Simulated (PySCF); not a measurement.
AlFH5N, neutral, multiplicity 1.

```xyz
8

Al     0.6206    -0.3289     0.0000
H      1.4032    -0.2847     1.3810
H      1.4032    -0.2847    -1.3810
F     -0.7984    -1.2366     0.0000
N     -0.3146     1.5027     0.0000
H     -0.9095     1.5848    -0.8203
H      0.3321     2.2864     0.0000
H     -0.9095     1.5848     0.8203
```
Charge 0, spin multiplicity 1.

Geometry optimised at B3LYP-D3(BJ)/def2-TZVP.

Method: HF/pcSseg-2 (PySCF). Non-relativistic, no solvent.

Computed absolute GIAO shielding of each atom: isotropic value and principal components (ppm):
```csv
atom,σ(iso),σ11,σ22,σ33,span
Al1,484.5,427.2,483.9,542.5,115.4
H2,28.0,25.4,25.9,32.7,7.3
H3,28.0,25.4,25.9,32.7,7.3
F4,400.1,367.5,406.1,426.5,59.0
N5,238.9,232.5,235.6,248.8,16.3
H6,29.4,23.7,25.0,39.5,15.8
H7,29.8,24.3,24.5,40.7,16.4
H8,29.4,23.7,25.0,39.5,15.8
```
